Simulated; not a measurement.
Values are calculated unless marked as measured or tabulated.
The mendelevium ion Md66+, 35 electrons, occupied as [Ar] 3d10 4s2 4p5.

Level of theory: Dirac Kohn-Sham, exchange-only PBE, spin-unpolarised, spherical densities, finite nucleus; open shells fill j = l - 1/2 first; Fermi nuclear charge, rms radius 5.89 fm (estimated from 0.836 A^(1/3) + 0.57 fm) (a radial shooting solver on a logarithmic mesh with Libxc functionals).

Energy parts (eV):
| part | energy |
|---|---|
| total | -870636.03 |
| kinetic | 1157654.43 |
| electron-nucleus | -2157568.18 |
| Hartree | 140133.59 |
| exchange | -10855.86 |

Orbitals (lengths in bohr, moments of r in powers of bohr; <r^-3> diverges for s and p1/2; r(max) is where P^2 peaks; r(90%) holds 90 % of the orbital's charge):
orbital  occ.  eigenvalue (eV)    r(max)  <r^-3>  r(90%)
1s1/2       2        -149958.3  0.006779       -  0.0221
2s1/2       2        -32403.66   0.04181       -  0.0775
2p1/2       2        -31543.39   0.02889       -  0.0665
2p3/2       4        -25369.89   0.03905   50050  0.0817
3s1/2       2        -11314.79    0.1179       -   0.186
3p1/2       2        -10926.43    0.1083       -   0.178
3p3/2       4        -9416.510    0.1276   13530   0.204
3d3/2       4        -8829.439   0.09712    2433   0.181
3d5/2       6        -8536.949    0.1021    1767   0.187
4s1/2       2        -5463.982    0.2492       -   0.356
4p1/2       2        -5288.917    0.2429       -   0.352
4p3/2       3        -4766.661    0.2728    4914   0.390
4d3/2       0        -4508.721    0.2551   895.0   0.377
4d5/2       0        -4405.510    0.2627   637.5   0.387
5s1/2       0        -3207.569    0.4398       -   0.588

The highest occupied level is 4p3/2 at -4766.7 eV. For comparison, the ionisation energy in NIST's Atomic Spectra Database is 4800 eV (theoretical). In exact Kohn-Sham theory the highest level is minus the ionisation energy, but local and semilocal functionals leave it too shallow, through self-interaction and a potential that decays too fast; potentials with the right tail come closer. The electron density at the nucleus is 1.329e+07 e/bohr^3.

Beside tabulated values, note that spin-unpolarised runs miss the spin-polarisation part of the exchange energy of open shells.

Cost: the calculation behind this took 0.12 s of wall time on one thread (processor not recorded).
